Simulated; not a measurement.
Reactions of `B[SiH2][CH2][InH2]`.

Computed with an electronic-structure code on PBE0-D4/def2-TZVP structures; ΔE is electronic, products minus reactants. CBS: MP2 limit from def2 TZ/QZ plus the TZ coupled-cluster correction, frozen cores. This one scheme is used for every species. Triplets are unrestricted, without spin–orbit coupling. Elements past krypton have def2 core potentials. For Br, In, Te outer-core shells are correlated without core-valence functions, which leaves a few kJ/mol of doubt a bond. Scalar relativity is left out up to krypton. One conformer a species, not always the lowest. Close contacts that the SMILES don't draw, and that count in the energies: In···F 2.49 Å in `CC(F)[SiH2][CH2][InH2]`.

(1) Order these by ΔE at CCSD(T)/CBS, lowest first. (Best estimate.)
A. `B[SiH2][CH2][InH2]` + CH₃SH → `BSC` + `[SiH3][CH2][InH2]`
B. `B[SiH2][CH2][InH2]` + `CCF` → `CC(F)[SiH2][CH2][InH2]` + BH₃
C. `B[SiH2][CH2][InH2]` + `CC(=O)[SiH3]` → `C[C](=O)[InH2]` + `B[SiH2]C[SiH3]`
D. `B[SiH2][CH2][InH2]` + ethanol → `CC[O][InH2]` + `B[SiH2]C`
E. `B[SiH2][CH2][InH2]` + `N[SiH2][TeH]` → `B[Te][SiH2]N` + `[SiH3][CH2][InH2]`
F. `B[SiH2][CH2][InH2]` + `CN[SiH2]N` → `BN(C)[SiH2]N` + `[SiH3][CH2][InH2]`
G. `B[SiH2][CH2][InH2]` + HBr → `B[SiH2]Br` + `[CH3][InH2]`
H. `B[SiH2][CH2][InH2]` → `B[SiH2][InH2]` + `[CH2]` (triplet)

Largest T1 diagnostic: 0.018, for `C[C](=O)[InH2]`.

Results:

(1) F (-163.6 kJ/mol), A (-128.0 kJ/mol), E (-95.3 kJ/mol), G (-78.2 kJ/mol), D (-39.6 kJ/mol), B (-30.7 kJ/mol), C (-3.4 kJ/mol), H (+414.0 kJ/mol).

Wall-clock times of runs on species here (2 to 16 atoms): PBE0-D4/def2-TZVP relaxation (22 runs), 2 s to 4.1 min each on 2 to 4 threads, plus one NVIDIA H100 GPU for one of the runs; PBE0-D4/def2-TZVP vibrational analysis (19 runs), 1.9 s to 5.3 min each on 2 to 4 threads, plus one NVIDIA H100 GPU for one of the runs. They ran on various AMD EPYC, Arm Neoverse and Intel Xeon processors (where recorded). Some hosts and some GPUs were shared with other jobs. The program was a development build.
